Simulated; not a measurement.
Born–Oppenheimer molecular dynamics of C2H5NOSi (10 atoms, charge 0, multiplicity 1). It starts from a relaxed structure.

All numbers below come from UKS PBE/STO-3G.

- ensemble: NVT, Nosé–Hoover chain
- time step: 1 fs
- steps asked: 100
- set temperature: 300 K
- thermostat: time constant 100 fs, chain length 3
- seed: 116386

Frames 2 fs apart, positions in Å, forces in eV/Å.

Velocities at 40 fs (Å/ps):

```
O -1.34 2.56 -1.67
C 2.47 -1.44 1.96
C 1.90 -3.98 1.17
Si 1.05 -0.34 -0.37
N -6.13 0.86 0.26
H 5.17 -3.25 -3.19
H -11.88 -0.63 -0.60
H 3.72 13.77 -14.08
H -2.43 -2.00 -1.86
H 30.49 13.70 15.85
```

```xyz
10
Properties=species:S:1:pos:R:3:forces:R:3 time_fs=40 energy_less_start_eV=0.167 T=157
O -0.310 1.428 -1.710 -0.56 1.00 0.02
C -0.107 0.463 -0.724 0.52 -0.25 -0.09
C 0.483 -0.766 -0.825 -0.52 -0.25 1.38
Si 0.165 -1.025 0.978 1.23 0.22 -0.11
N -0.593 0.607 0.668 -0.16 1.70 1.18
H -0.890 2.143 -1.196 0.42 -0.49 -0.33
H 0.786 -1.340 -1.662 0.42 -0.69 -1.35
H -0.710 -1.955 1.616 -0.67 -0.69 0.01
H 1.313 -0.906 1.875 0.07 0.02 -0.06
H 0.021 1.375 1.171 -0.76 -0.57 -0.65
10
Properties=species:S:1:pos:R:3:forces:R:3 time_fs=42 energy_less_start_eV=0.193 T=136
O -0.314 1.434 -1.713 0.20 -0.22 -0.19
C -0.101 0.460 -0.721 0.40 0.05 -0.55
C 0.486 -0.774 -0.820 -0.37 -0.43 0.48
Si 0.168 -1.025 0.977 1.17 0.42 -0.23
N -0.605 0.612 0.671 0.74 2.30 1.64
H -0.875 2.131 -1.206 -0.22 0.29 0.26
H 0.770 -1.353 -1.687 0.19 -0.20 -0.53
H -0.717 -1.943 1.589 -0.84 -0.95 0.19
H 1.310 -0.910 1.871 0.18 0.01 0.06
H 0.062 1.386 1.187 -1.45 -1.27 -1.13
10
Properties=species:S:1:pos:R:3:forces:R:3 time_fs=44 energy_less_start_eV=0.097 T=226
O -0.316 1.440 -1.717 0.59 -0.92 -0.18
C -0.094 0.457 -0.719 0.12 0.27 -0.70
C 0.488 -0.784 -0.814 -0.04 -0.88 -1.10
Si 0.172 -1.025 0.976 0.25 -0.05 0.21
N -0.615 0.622 0.677 0.50 0.98 0.78
H -0.866 2.128 -1.207 -0.50 0.62 0.53
H 0.761 -1.374 -1.732 -0.17 0.64 0.90
H -0.754 -1.965 1.569 -0.21 -0.38 -0.10
H 1.313 -0.913 1.869 0.18 -0.01 0.12
H 0.052 1.352 1.161 -0.73 -0.28 -0.45
10
Properties=species:S:1:pos:R:3:forces:R:3 time_fs=46 energy_less_start_eV=0.145 T=185
O -0.318 1.444 -1.721 0.08 -0.38 0.48
C -0.086 0.455 -0.719 -0.16 0.24 -0.55
C 0.489 -0.797 -0.812 -0.20 -0.32 -1.30
Si 0.177 -1.025 0.975 -0.68 -0.54 0.66
N -0.625 0.635 0.686 -0.77 -1.57 -0.99
H -0.875 2.146 -1.190 0.10 -0.16 -0.01
H 0.747 -1.373 -1.746 -0.11 0.61 1.05
H -0.800 -2.002 1.544 0.56 0.34 -0.41
H 1.324 -0.917 1.871 0.05 -0.05 0.08
H 0.017 1.311 1.121 1.14 1.84 1.00
10
Properties=species:S:1:pos:R:3:forces:R:3 time_fs=48 energy_less_start_eV=0.151 T=179
O -0.319 1.446 -1.724 -0.26 0.00 0.95
C -0.079 0.453 -0.721 -0.28 0.05 -0.38
C 0.490 -0.810 -0.813 -0.77 1.10 0.04
Si 0.181 -1.026 0.975 -0.95 -0.65 0.76
N -0.636 0.644 0.693 -0.17 -1.51 -1.12
H -0.880 2.159 -1.173 0.51 -0.69 -0.42
H 0.729 -1.351 -1.724 0.30 -0.27 -0.21
H -0.825 -2.026 1.504 0.89 0.63 -0.42
H 1.336 -0.923 1.876 -0.14 -0.10 -0.02
H 0.019 1.333 1.115 0.86 1.44 0.82
10
Properties=species:S:1:pos:R:3:forces:R:3 time_fs=50 energy_less_start_eV=0.155 T=178
O -0.321 1.449 -1.725 0.10 -0.50 0.72
C -0.073 0.452 -0.725 -0.32 -0.02 -0.27
C 0.489 -0.820 -0.814 -1.12 2.07 1.08
Si 0.184 -1.028 0.976 -0.59 -0.28 0.53
N -0.647 0.650 0.696 1.71 0.43 -0.15
H -0.868 2.148 -1.171 0.18 -0.27 -0.14
H 0.722 -1.338 -1.709 0.57 -0.90 -1.17
H -0.818 -2.028 1.449 0.63 0.37 -0.14
H 1.343 -0.932 1.881 -0.25 -0.13 -0.08
H 0.051 1.407 1.137 -0.93 -0.77 -0.39
10
Properties=species:S:1:pos:R:3:forces:R:3 time_fs=52 energy_less_start_eV=0.202 T=136
O -0.322 1.450 -1.724 0.74 -1.32 0.12
C -0.068 0.451 -0.729 -0.46 0.12 -0.10
C 0.484 -0.824 -0.812 -0.67 1.41 -0.15
Si 0.186 -1.030 0.978 -0.01 0.54 0.11
N -0.654 0.656 0.699 2.27 0.91 0.00
H -0.849 2.128 -1.173 -0.45 0.56 0.45
H 0.735 -1.356 -1.732 0.22 -0.19 0.03
H -0.788 -2.017 1.388 -0.08 -0.32 0.29
H 1.341 -0.947 1.883 -0.19 -0.14 -0.02
H 0.051 1.454 1.147 -1.38 -1.56 -0.75
10
Properties=species:S:1:pos:R:3:forces:R:3 time_fs=54 energy_less_start_eV=0.184 T=153
O -0.322 1.448 -1.723 0.58 -1.03 0.14
C -0.064 0.450 -0.733 -0.65 0.32 0.23
C 0.476 -0.823 -0.811 -0.05 0.48 -1.35
Si 0.188 -1.031 0.980 0.23 1.27 -0.31
N -0.654 0.665 0.702 1.51 -0.36 -0.74
H -0.846 2.126 -1.159 -0.33 0.41 0.28
H 0.757 -1.382 -1.755 -0.19 0.58 1.23
H -0.760 -2.018 1.338 -0.66 -0.87 0.60
H 1.332 -0.967 1.884 -0.01 -0.11 0.12
H 0.001 1.447 1.131 -0.43 -0.67 -0.21
10
Properties=species:S:1:pos:R:3:forces:R:3 time_fs=56 energy_less_start_eV=0.215 T=127
O -0.321 1.444 -1.721 -0.10 0.00 0.61
C -0.063 0.450 -0.737 -0.81 0.42 0.65
C 0.469 -0.821 -0.814 0.15 0.33 -0.93
Si 0.190 -1.030 0.982 -0.31 1.12 -0.46
N -0.651 0.672 0.703 -0.13 -2.90 -2.10
H -0.854 2.138 -1.136 0.28 -0.39 -0.43
H 0.773 -1.387 -1.735 -0.19 0.51 0.93
H -0.755 -2.050 1.309 -0.44 -0.55 0.54
H 1.322 -0.991 1.890 0.15 -0.05 0.22
H -0.063 1.417 1.108 1.40 1.51 0.98
10
Properties=species:S:1:pos:R:3:forces:R:3 time_fs=58 energy_less_start_eV=0.173 T=165
O -0.319 1.440 -1.718 -0.27 0.38 0.57
C -0.064 0.451 -0.739 -0.75 0.39 0.81
C 0.462 -0.817 -0.819 -0.15 0.95 0.79
Si 0.192 -1.029 0.982 -0.96 0.25 -0.34
N -0.648 0.672 0.698 0.02 -2.55 -1.81
H -0.853 2.138 -1.128 0.38 -0.50 -0.58
H 0.783 -1.375 -1.682 0.25 -0.34 -0.61
H -0.767 -2.102 1.301 0.24 0.30 0.29
H 1.318 -1.018 1.904 0.12 0.01 0.15
H -0.079 1.437 1.119 1.13 1.10 0.71
10
Properties=species:S:1:pos:R:3:forces:R:3 time_fs=60 energy_less_start_eV=0.188 T=155
O -0.319 1.437 -1.714 0.20 -0.13 -0.12
C -0.067 0.454 -0.738 -0.54 0.36 0.66
C 0.454 -0.810 -0.822 -0.17 0.95 1.54
Si 0.193 -1.026 0.983 -1.06 -0.52 -0.04
N -0.645 0.665 0.688 1.18 -0.06 -0.21
H -0.838 2.120 -1.141 -0.17 0.25 -0.02
H 0.802 -1.374 -1.650 0.42 -0.66 -1.27
H -0.770 -2.144 1.304 0.63 0.89 0.11
H 1.317 -1.044 1.924 -0.05 0.09 -0.06
H -0.056 1.496 1.154 -0.44 -1.16 -0.60
10
Properties=species:S:1:pos:R:3:forces:R:3 time_fs=62 energy_less_start_eV=0.225 T=124
O -0.317 1.433 -1.710 0.52 -0.43 -0.68
C -0.072 0.457 -0.735 -0.38 0.37 0.45
C 0.446 -0.801 -0.821 0.70 -0.47 0.20
Si 0.192 -1.025 0.983 -0.73 -0.71 0.19
N -0.638 0.658 0.678 1.27 0.89 0.66
H -0.830 2.111 -1.154 -0.56 0.79 0.40
H 0.834 -1.395 -1.661 -0.23 0.32 0.00
H -0.750 -2.153 1.311 0.50 0.88 0.07
H 1.315 -1.066 1.941 -0.20 0.19 -0.25
H -0.046 1.514 1.170 -0.90 -1.83 -1.04
```

Of the whole run (100 fs, mean temperature of the second half 175 K): The conserved energy stayed within 1.4 meV per atom of its start (net change 0.97 meV per atom), so the integration is sound. The mean temperature of the second half is 42 % below the set value. A run of 0.1 ps of so small a system gives no equilibrium averages. Limits of this set-up: minimal basis.

The run took 7.7 min on 1 thread of Arm Neoverse N1, on a shared host, peak memory 0.11 GiB.
